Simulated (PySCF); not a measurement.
Isomers of C2H4BN. Isolated molecules, 0 K electronic values unless said otherwise. One relaxed conformer stands for each flexible species; it need not be the lowest. Strings in code marks are SMILES.

The four lowest singlet excitations (Tamm–Dancoff). Computed with PySCF with PBE-D3(BJ)/def2-TZVP // CAM-B3LYP-D3(BJ)/def2-TZVP. Excitations are Tamm–Dancoff values on a coarser integration grid. The basis has no diffuse functions, so Rydberg states are missing or too high.

| state | energy (eV) | wavelength (nm) | oscillator strength |
|---|---|---|---|
| S1 | 5.01 | 248 | 0.000 |
| S2 | 5.52 | 225 | 0.135 |
| S3 | 6.65 | 186 | 0.000 |
| S4 | 6.98 | 178 | 0.000 |

### Question
Name which member gives these states.
A) `CBC#N`
B) `NC1=CB1`
C) `[H]/B=C/N=C`
D) `C=CB=N`

### Answer
D, `C=CB=N`
